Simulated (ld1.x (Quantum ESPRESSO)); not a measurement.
## Cutoff test, molybdenum (Mo), TM

* Element: Mo (Z = 42)
* Generator: ld1.x (Quantum ESPRESSO) 7.5
* Type: norm-conserving Troullier–Martins (Kleinman–Bylander form)
* Functional: LDA (PZ)
* Relativity: scalar-relativistic
* Frozen core: [Ar] 3d10
* Valence charge: 14
* Reference configuration: 4s2 4p6 4d5 5s1 5p0
* Partial waves: 4s (bound): rc 1.15 bohr; 4p (bound): rc 2.05 bohr; 4d (bound): rc 2.10 bohr
* Local potential: all-electron potential smoothed inside 1.55 bohr (lloc = -1)
* Core correction: Bessel-smoothed model core inside 0.75 bohr

Occupied shells without a wave of their own: 5s. They enter only through the test configuration that unscreens the potential, and ld1.x also counts them in the model core charge.

The pseudo-atom Hamiltonian at the reference potential is diagonalised in spherical Bessel functions j_l(qr) that vanish at 20 bohr, with q² up to the cutoff. All-electron valence levels (Ry): 4s -4.7350, 5s -0.3182, 4p -2.8362, 5p -0.0856, 4d -0.2893.

Task: How do the lowest levels (Ry) of each channel move with the cutoff, and are there ghosts?

Result:

```json
{"cutoff (Ry)": "8", "s #1": "-3.9782", "s #2": "-0.2524", "p #1": "-2.1922", "p #2": "-0.0522", "p #3": "0.0606", "d #1": "-0.0013", "f #1": "0.1073", "f #2": "0.2271", "Σ f·Δε (mRy)": "6882.8"}
{"cutoff (Ry)": "12", "s #1": "-4.0534", "s #2": "-0.2555", "p #1": "-2.6247", "p #2": "-0.0727", "p #3": "0.0542", "d #1": "-0.0755", "f #1": "0.1073", "f #2": "0.2271", "Σ f·Δε (mRy)": "3763.1"}
{"cutoff (Ry)": "21", "s #1": "-4.4284", "s #2": "-0.2855", "p #1": "-2.8272", "p #2": "-0.0860", "p #3": "0.0507", "d #1": "-0.2189", "f #1": "0.1073", "f #2": "0.2271", "Σ f·Δε (mRy)": "1050.7"}
{"cutoff (Ry)": "30", "s #1": "-4.6240", "s #2": "-0.3048", "p #1": "-2.8359", "p #2": "-0.0872", "p #3": "0.0504", "d #1": "-0.2774", "f #1": "0.1073", "f #2": "0.2271", "Σ f·Δε (mRy)": "296.0"}
{"cutoff (Ry)": "45", "s #1": "-4.7050", "s #2": "-0.3138", "p #1": "-2.8361", "p #2": "-0.0872", "p #3": "0.0504", "d #1": "-0.2892", "f #1": "0.1073", "f #2": "0.2271", "Σ f·Δε (mRy)": "64.7"}
{"cutoff (Ry)": "55", "s #1": "-4.7062", "s #2": "-0.3139", "p #1": "-2.8362", "p #2": "-0.0872", "p #3": "0.0504", "d #1": "-0.2892", "f #1": "0.1073", "f #2": "0.2271", "Σ f·Δε (mRy)": "61.5"}
{"cutoff (Ry)": "70", "s #1": "-4.7164", "s #2": "-0.3151", "p #1": "-2.8362", "p #2": "-0.0872", "p #3": "0.0504", "d #1": "-0.2892", "f #1": "0.1073", "f #2": "0.2271", "Σ f·Δε (mRy)": "39.7"}
{"cutoff (Ry)": "100", "s #1": "-4.7327", "s #2": "-0.3171", "p #1": "-2.8362", "p #2": "-0.0872", "p #3": "0.0504", "d #1": "-0.2892", "f #1": "0.1073", "f #2": "0.2271", "Σ f·Δε (mRy)": "5.1"}
{"cutoff (Ry)": "120", "s #1": "-4.7339", "s #2": "-0.3172", "p #1": "-2.8362", "p #2": "-0.0872", "p #3": "0.0504", "d #1": "-0.2892", "f #1": "0.1073", "f #2": "0.2271", "Σ f·Δε (mRy)": "2.6"}
{"cutoff (Ry)": "180", "s #1": "-4.7349", "s #2": "-0.3173", "p #1": "-2.8362", "p #2": "-0.0872", "p #3": "0.0504", "d #1": "-0.2892", "f #1": "0.1073", "f #2": "0.2271", "Σ f·Δε (mRy)": "0.4"}
{"cutoff (Ry)": "230", "s #1": "-4.7350", "s #2": "-0.3173", "p #1": "-2.8362", "p #2": "-0.0872", "p #3": "0.0504", "d #1": "-0.2892", "f #1": "0.1073", "f #2": "0.2271", "Σ f·Δε (mRy)": "0.1"}
{"cutoff (Ry)": "400", "s #1": "-4.7351", "s #2": "-0.3174", "p #1": "-2.8362", "p #2": "-0.0872", "p #3": "0.0504", "d #1": "-0.2892", "f #1": "0.1073", "f #2": "0.2271", "Σ f·Δε (mRy)": "0.0"}
```

Result: no extra level below or beside the all-electron valence levels (s, p, d, f tested); 10 mRy is reached at 100 Ry and 1 mRy at 180 Ry.

ld1.x takes every shell without a wave as core, so the model core holds the 5s electrons as well and exchange and correlation see them twice. This cancels in the reference configuration, but the file is broken for other ones, and its errors say nothing about a proper core correction. Its largest configuration-test error is -605 meV.

Time and hardware: the run behind this took 3.3 s on one thread (processor not recorded).
